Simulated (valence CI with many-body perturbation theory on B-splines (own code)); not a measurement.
Forbidden lines of Cn39+

Method: configuration interaction combined with many-body perturbation theory (CI+MBPT): five valence electrons over a frozen Dirac-Fock core [Xe] 4f14, a basis of 7 s, 7 p, 8 d, 6 f, 4 g, 1 h functions for each j, with the one-electron correlation potential Σ1 (screened to all orders), the two-electron term Σ2, the three-electron term Σ3, Breit, model QED; selected single and double excitations, second order for the rest (own B-spline code, finite nucleus).

No measured spectrum was set against this ion. As an estimate, large intervals hold to a few tenths of a per cent, small ones and those within an open d or f shell to about a per cent. The list stops below the first excitations out of the core. Only levels of the ground parity were solved; by the run's estimate the other parity begins above the list, which can be wrong where configurations are misplaced. The start configuration was taken from a lighter ion of the sequence.

Lines 51 to 100 of 120 in falling wavelength, among levels below 1056600 cm⁻¹, chosen from the decays that carry over 1 % of a level's rate. Wavelengths and rates use the calculated energies. Electric multipoles are in the length gauge, E1 and E2 with the static RPA response of the core. Weak lines are less certain than strong ones. Lines between different terms over intervals too small for the method are left out, as are lines whose strength nearly cancels. The highest levels of a list are the least certain.

Levels are named by their leading jj configuration (3d3/2^4 stands for four electrons in 3d with j = 3/2), which in mixed levels can hold well under half, so a name can repeat and another be missing. Letters in brackets count levels of one name in rising energy.

```csv
λ vac (nm),Upper,Lower,Type,A (s⁻¹),Branch %
31.63,(5d3/2^3 5d5/2^2) J=3/2 [a],(5d3/2^4 5d5/2) J=5/2,M1,6.21e+05,100.0
31.56,(5d3/2^2 5d5/2^3) J=13/2,(5d3/2^3 5d5/2^2) J=11/2,M1,9.79e+04,98.7
31.22,(5d3/2 5d5/2^4) J=9/2,(5d3/2^2 5d5/2^3) J=9/2 [b],M1,3.85e+05,42.4
31.16,(5d3/2 5d5/2^4) J=3/2 [a],(5d3/2^2 5d5/2^3) J=5/2 [b],M1,1.70e+05,10.9
31.13,(5d3/2^2 5d5/2^3) J=7/2 [b],(5d3/2^3 5d5/2^2) J=5/2 [b],M1,1.24e+04,5.1
31.04,(5d3/2^2 5d5/2^3) J=3/2 [a],(5d3/2^3 5d5/2^2) J=3/2 [a],M1,5.73e+05,48.3
30.99,(5d3/2 5d5/2^4) J=3/2 [a],(5d3/2^2 5d5/2^3) J=3/2 [a],M1,6.30e+05,40.2
30.91,(5d3/2 5d5/2^4) J=5/2 [b],(5d3/2^2 5d5/2^3) J=3/2 [b],M1,2.05e+05,20.9
30.89,(5d3/2 5d5/2^4) J=5/2 [b],(5d3/2^2 5d5/2^3) J=5/2 [c],M1,4.12e+04,4.2
30.87,(5d3/2^2 5d5/2^3) J=5/2 [b],(5d3/2^3 5d5/2^2) J=3/2 [a],M1,9.66e+04,14.1
30.86,(5d3/2^2 5d5/2^3) J=5/2 [c],(5d3/2^3 5d5/2^2) J=5/2 [b],M1,2.42e+04,2.9
30.84,(5d3/2^2 5d5/2^3) J=3/2 [b],(5d3/2^3 5d5/2^2) J=5/2 [b],M1,1.86e+05,58.1
30.70,(5d3/2^2 5d5/2^3) J=9/2 [b],(5d3/2^3 5d5/2^2) J=9/2,M1,4.26e+05,56.7
30.62,(5d3/2 5d5/2^4) J=5/2 [b],(5d3/2^2 5d5/2^3) J=7/2 [b],M1,1.61e+04,1.6
30.57,(5d3/2 5d5/2^4) J=11/2,(5d3/2^2 5d5/2^3) J=13/2,M1,1.34e+05,13.8
30.48,(5d3/2^2 5d5/2^3) J=5/2 [b],(5d3/2^3 5d5/2^2) J=7/2 [a],M1,2.27e+05,33.2
30.38,(5d3/2 5d5/2^4) J=3/2 [a],(5d3/2^2 5d5/2^3) J=1/2 [a],M1,4.37e+05,27.9
30.36,(5d3/2^2 5d5/2^3) J=1/2 [b],(5d3/2^3 5d5/2^2) J=1/2,M1,2.89e+05,50.7
30.27,(5d3/2^2 5d5/2^3) J=7/2 [b],(5d3/2^3 5d5/2^2) J=9/2,M1,1.33e+05,54.8
30.18,(5d3/2^3 5d5/2^2) J=9/2,(5d3/2^4 5d5/2) J=5/2,E2,1.03e+03,93.6
30.15,(5d3/2 5d5/2^4) J=7/2 [b],(5d3/2^2 5d5/2^3) J=5/2 [c],M1,2.03e+05,22.2
30.06,(5d3/2 5d5/2^4) J=7/2 [a],(5d3/2^2 5d5/2^3) J=9/2 [a],M1,4.00e+05,31.6
30.05,(5d3/2^2 5d5/2^3) J=7/2 [a],(5d3/2^3 5d5/2^2) J=5/2 [a],M1,1.82e+05,24.6
30.01,(5d3/2^2 5d5/2^3) J=7/2 [c],(5d3/2^3 5d5/2^2) J=7/2 [b],M1,1.62e+05,40.8
29.63,(5d3/2^2 5d5/2^3) J=9/2 [b],(5d3/2^3 5d5/2^2) J=11/2,M1,1.37e+05,18.3
29.45,(5d3/2 5d5/2^4) J=5/2 [a],(5d3/2^2 5d5/2^3) J=5/2 [a],M1,1.36e+06,74.6
29.37,(5d3/2^3 5d5/2^2) J=5/2 [b],(5d3/2^4 5d5/2) J=5/2,M1,7.60e+03,58.9
29.37,(5d3/2^3 5d5/2^2) J=5/2 [b],(5d3/2^4 5d5/2) J=5/2,E2,4.11e+03,31.9
29.37,(5d3/2 5d5/2^4) J=11/2,(5d3/2^2 5d5/2^3) J=9/2 [a],M1,1.74e+05,17.9
29.35,(5d3/2 5d5/2^4) J=7/2 [a],(5d3/2^2 5d5/2^3) J=7/2 [a],M1,3.44e+05,27.1
29.35,(5d3/2^2 5d5/2^3) J=3/2 [c],(5d3/2^3 5d5/2^2) J=3/2 [b],M1,1.06e+05,46.0
29.10,(5d3/2^2 5d5/2^3) J=7/2 [c],(5d3/2^3 5d5/2^2) J=5/2 [b],M1,7.03e+04,17.7
29.10,(5d3/2 5d5/2^4) J=11/2,(5d3/2^2 5d5/2^3) J=11/2,M1,5.50e+05,56.6
28.98,(5d3/2^2 5d5/2^3) J=9/2 [b],(5d3/2^3 5d5/2^2) J=7/2 [a],M1,1.15e+05,15.3
28.72,(5d3/2 5d5/2^4) J=5/2 [b],(5d3/2^2 5d5/2^3) J=5/2 [b],M1,2.82e+05,28.8
28.71,(5d3/2^2 5d5/2^3) J=5/2 [c],(5d3/2^3 5d5/2^2) J=3/2 [a],M1,1.18e+05,14.3
28.69,(5d3/2^2 5d5/2^3) J=3/2 [b],(5d3/2^3 5d5/2^2) J=3/2 [a],M1,7.40e+04,23.1
28.60,(5d3/2^2 5d5/2^3) J=7/2 [b],(5d3/2^3 5d5/2^2) J=7/2 [a],M1,8.54e+03,3.5
28.58,(5d3/2 5d5/2^4) J=5/2 [b],(5d3/2^2 5d5/2^3) J=3/2 [a],M1,1.00e+05,10.2
28.49,(5d3/2^3 5d5/2^2) J=7/2 [b],(5d3/2^4 5d5/2) J=5/2,M1,1.04e+04,98.3
28.47,(5d3/2^3 5d5/2^2) J=1/2,(5d3/2^4 5d5/2) J=5/2,E2,2.86e+03,79.4
28.37,(5d3/2^2 5d5/2^3) J=5/2 [c],(5d3/2^3 5d5/2^2) J=7/2 [a],M1,2.56e+05,31.1
28.35,(5d3/2^2 5d5/2^3) J=7/2 [c],(5d3/2^3 5d5/2^2) J=9/2,M1,1.54e+05,38.6
28.23,(5d3/2^2 5d5/2^3) J=5/2 [d],(5d3/2^3 5d5/2^2) J=3/2 [b],M1,1.66e+05,46.9
28.22,(5d3/2 5d5/2^4) J=9/2,(5d3/2^2 5d5/2^3) J=9/2 [a],M1,1.15e+04,1.3
28.20,(5d3/2^2 5d5/2^3) J=9/2 [c],(5d3/2^3 5d5/2^2) J=7/2 [b],M1,1.66e+05,77.0
28.09,(5d3/2^2 5d5/2^3) J=3/2 [a],(5d3/2^3 5d5/2^2) J=5/2 [a],M1,3.07e+05,25.9
27.97,(5d3/2 5d5/2^4) J=9/2,(5d3/2^2 5d5/2^3) J=11/2,M1,1.16e+05,12.8
27.95,(5d3/2^2 5d5/2^3) J=5/2 [b],(5d3/2^3 5d5/2^2) J=5/2 [a],M1,7.97e+03,1.2
27.59,(5d3/2 5d5/2^4) J=9/2,(5d3/2^2 5d5/2^3) J=7/2 [a],M1,1.72e+05,18.9
```

Timing: the run behind this took 4.3 min of wall time on one thread of Arm Neoverse V2. The host was shared with other jobs.
